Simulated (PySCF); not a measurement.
Record of a relaxation.

Species: C3HBF2O.
SMILES with atom numbers: `[O:1]=[c:2]1[cH:3][c:4]1[B:5]([F:6])[F:7]` (hydrogens: H8 on C3)

Method: PBE0-D3(BJ)/def2-TZVP geometry optimisation, gas phase in PySCF 2.14.0; density fitting, grid level 2; the optimiser is geomeTRIC in internal coordinates, started from a GFN2-xTB structure. The frame can shift and turn from step to step; on so coarse a grid that alone can change the energy by a few meV, and forces under 0.02 eV/Å are noise.

Step 0: E = -11277.9439 eV, largest atomic force 1.377 eV/Å
```
atom  x, y, z in Å  |  force x, y, z in eV/Å
O1     -1.726    1.669    0.722   -0.383   0.571   0.252
C2     -1.242    0.679    0.290    0.728  -0.961  -0.420
C3     -1.235   -0.606   -0.275    0.814   1.015   0.449
C4     -0.010   -0.070   -0.034   -1.183  -0.052  -0.031
B5      1.514   -0.084   -0.034    0.793  -0.020  -0.003
F6      2.209   -0.507    1.000   -0.268  -0.089   0.176
F7      2.220    0.402   -1.033   -0.276   0.061  -0.195
H8     -1.721   -1.473   -0.660   -0.225  -0.525  -0.229
```

Step 1: E = -11277.9326 eV, largest atomic force 0.544 eV/Å
```
atom  x, y, z in Å  |  force x, y, z in eV/Å
O1     -1.511    1.474    1.402    0.105   0.078   0.115
C2     -1.033    0.529    0.852   -0.229  -0.056  -0.200
C3     -0.966   -0.824    0.509   -0.224   0.046  -0.471
C4     -0.065   -0.018   -0.087    0.308  -0.014   0.448
B5      1.260    0.172   -0.855   -0.336  -0.084  -0.188
F6      2.372   -0.120   -0.225    0.205   0.048  -0.036
F7      1.311    0.641   -2.082    0.023  -0.022   0.155
H8     -1.351   -1.837    0.472    0.147   0.004   0.177
```

Step 2: E = -11277.9491 eV, largest atomic force 0.619 eV/Å
```
atom  x, y, z in Å  |  force x, y, z in eV/Å
O1     -1.507    1.480    1.397    0.076  -0.008   0.035
C2     -1.045    0.531    0.840   -0.157   0.012  -0.099
C3     -0.983   -0.823    0.496   -0.235   0.065  -0.368
C4     -0.063   -0.026   -0.079    0.381  -0.107   0.476
B5      1.265    0.154   -0.839   -0.068   0.130  -0.187
F6      2.410   -0.104   -0.247   -0.042  -0.056   0.095
F7      1.297    0.644   -2.056   -0.051  -0.002  -0.096
H8     -1.357   -1.839    0.474    0.095  -0.034   0.143
```

Step 3: E = -11277.9645 eV, largest atomic force 0.390 eV/Å
```
atom  x, y, z in Å  |  force x, y, z in eV/Å
O1     -1.499    1.481    1.401    0.000  -0.036  -0.032
C2     -1.055    0.532    0.828   -0.012  -0.001   0.012
C3     -0.993   -0.821    0.477   -0.194   0.082  -0.192
C4     -0.057   -0.027   -0.071    0.226  -0.046   0.314
B5      1.266    0.155   -0.833    0.064   0.073  -0.113
F6      2.414   -0.105   -0.243   -0.088  -0.012   0.021
F7      1.290    0.641   -2.052   -0.027  -0.006  -0.077
H8     -1.349   -1.842    0.480    0.031  -0.055   0.068
```

Step 4: E = -11277.9734 eV, largest atomic force 0.146 eV/Å
```
atom  x, y, z in Å  |  force x, y, z in eV/Å
O1     -1.498    1.480    1.403   -0.064  -0.009  -0.049
C2     -1.063    0.533    0.822    0.089   0.001   0.075
C3     -1.006   -0.816    0.460   -0.067   0.029  -0.062
C4     -0.043   -0.028   -0.052    0.067  -0.006   0.129
B5      1.273    0.159   -0.827    0.060  -0.028  -0.047
F6      2.424   -0.099   -0.244   -0.064   0.033  -0.016
F7      1.279    0.629   -2.052   -0.015  -0.006  -0.020
H8     -1.350   -1.842    0.477   -0.007  -0.015  -0.009
```

Step 5: E = -11277.9769 eV, largest atomic force 0.099 eV/Å
```
atom  x, y, z in Å  |  force x, y, z in eV/Å
O1     -1.502    1.480    1.403   -0.052  -0.001  -0.040
C2     -1.061    0.533    0.825    0.077   0.004   0.061
C3     -1.010   -0.813    0.452   -0.006  -0.009   0.002
C4     -0.032   -0.030   -0.036    0.002   0.003   0.040
B5      1.278    0.157   -0.823    0.015  -0.008  -0.002
F6      2.434   -0.084   -0.245   -0.015   0.027  -0.028
F7      1.268    0.614   -2.054   -0.004  -0.023   0.000
H8     -1.359   -1.839    0.464   -0.018   0.007  -0.034
```

Step 6: E = -11277.9800 eV, largest atomic force 0.087 eV/Å
```
atom  x, y, z in Å  |  force x, y, z in eV/Å
O1     -1.511    1.478    1.404   -0.010   0.007  -0.001
C2     -1.056    0.531    0.837    0.021   0.005  -0.009
C3     -1.014   -0.809    0.445    0.044  -0.052   0.054
C4     -0.015   -0.032   -0.010   -0.021   0.050  -0.001
B5      1.286    0.157   -0.814   -0.034  -0.066  -0.017
F6      2.454   -0.058   -0.254    0.016   0.035   0.009
F7      1.248    0.579   -2.057    0.003   0.003   0.007
H8     -1.375   -1.830    0.434   -0.019   0.018  -0.042
```

Step 7: E = -11277.9808 eV, largest atomic force 0.069 eV/Å
```
atom  x, y, z in Å  |  force x, y, z in eV/Å
O1     -1.510    1.478    1.406    0.015   0.000   0.016
C2     -1.050    0.530    0.844   -0.023   0.004  -0.036
C3     -1.014   -0.809    0.446    0.038  -0.031   0.049
C4     -0.010   -0.034   -0.003   -0.022   0.010  -0.017
B5      1.286    0.152   -0.814   -0.035   0.031   0.015
F6      2.457   -0.038   -0.251    0.031  -0.001  -0.009
F7      1.241    0.564   -2.060    0.009  -0.026   0.005
H8     -1.385   -1.826    0.419   -0.013   0.013  -0.024
```

Step 8: E = -11277.9812 eV, largest atomic force 0.045 eV/Å
```
atom  x, y, z in Å  |  force x, y, z in eV/Å
O1     -1.509    1.477    1.410    0.015  -0.001   0.018
C2     -1.049    0.530    0.846   -0.027  -0.004  -0.036
C3     -1.013   -0.809    0.446    0.018  -0.009   0.028
C4     -0.010   -0.033   -0.002    0.002   0.014   0.003
B5      1.286    0.153   -0.813   -0.014   0.001  -0.004
F6      2.458   -0.031   -0.251    0.010   0.005   0.003
F7      1.241    0.554   -2.063    0.002  -0.009  -0.001
H8     -1.387   -1.824    0.412   -0.006   0.004  -0.010
```

Step 9: E = -11277.9813 eV, largest atomic force 0.022 eV/Å
```
atom  x, y, z in Å  |  force x, y, z in eV/Å
O1     -1.506    1.475    1.416    0.007  -0.003   0.009
C2     -1.049    0.530    0.848   -0.018  -0.002  -0.013
C3     -1.013   -0.809    0.446    0.004   0.005   0.003
C4     -0.011   -0.031   -0.003    0.010   0.007   0.007
B5      1.285    0.154   -0.813    0.006  -0.007  -0.006
F6      2.458   -0.022   -0.248   -0.005   0.005   0.002
F7      1.241    0.543   -2.066   -0.003  -0.003  -0.004
H8     -1.389   -1.823    0.406   -0.001  -0.003   0.001
```

Task: Summarise the path.

Result: The energy falls by 0.0374 eV from step 0 to step 9; nine tenths of that is first reached at step 6. It rises by more than 0.2 meV at step 1. The largest force goes from 1.377 to 0.022 eV/Å. Among the bonds C2–C4 changes most, from 1.478 to 1.455 Å; the atoms move by 0.040 Å rms after alignment.

The cost below is that of the whole optimisation. The run took 60 s wall on an AMD EPYC 9R45 with one thread, on a shared host, and the process peaked at 0.89 GiB of memory.
